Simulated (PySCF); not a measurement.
## Stretching FrB

Set-up: Fr cc-pVTZ-X2C, B cc-pVTZ-DK; spin-free X2C with a Gaussian nucleus (PySCF 2.14). Energies in eV from Fr + B in their ground configurations at the same level. State: ³Π (triplet), unpaired electrons σ ↑, π ↑.

All columns are PBE0. A positive dipole means Fr(−)B(+).

| R (Å) | E (eV) | μ (D) | Mulliken charge on Fr (basis-dependent) | HOMO (eV) | LUMO (eV) | Mayer bond order | ⟨S²⟩ |
| --- | --- | --- | --- | --- | --- | --- | --- |
| 2.701 | -0.679 | -6.26 | 0.43 | -3.19 | -1.31 | 0.97 | 2.01 |
| 2.827 | -0.843 | -6.78 | 0.46 | -3.22 | -1.19 | 0.92 | 2.00 |
| 2.953 | -0.933 | -7.23 | 0.48 | -3.23 | -1.18 | 0.88 | 2.00 |
| 3.047 | -0.965 | -7.52 | 0.48 | -3.23 | -1.22 | 0.86 | 2.00 |
| 3.141 | -0.974 | -7.77 | 0.48 | -3.23 | -1.25 | 0.85 | 2.00 |
| 3.235 | -0.966 | -7.99 | 0.48 | -3.21 | -1.29 | 0.84 | 2.00 |
| 3.361 | -0.935 | -8.21 | 0.47 | -3.18 | -1.33 | 0.83 | 2.00 |
| 3.518 | -0.875 | -8.39 | 0.45 | -3.18 | -1.39 | 0.82 | 2.00 |
| 3.706 | -0.789 | -8.48 | 0.42 | -3.16 | -1.45 | 0.79 | 2.01 |
| 3.958 | -0.668 | -8.40 | 0.38 | -3.12 | -1.52 | 0.74 | 2.01 |

A fit through these points gives, at Re = 3.138 Å, μ = -7.76 D and dμ/dR = -2.48 D/Å; the reduced mass is 10.49 u.

Task: How strong is the fundamental in the double-harmonic approximation, I = 42.26·(dμ/dR)²/μred km/mol?

Result: I = 42.26·(-2.48)²/10.49 = 24.8 km/mol at PBE0.

These are scalar-relativistic numbers at best; spin–orbit coupling would shift them, the dissociation energy most. The state was picked by a PBE0 search and need not be the measured ground state.
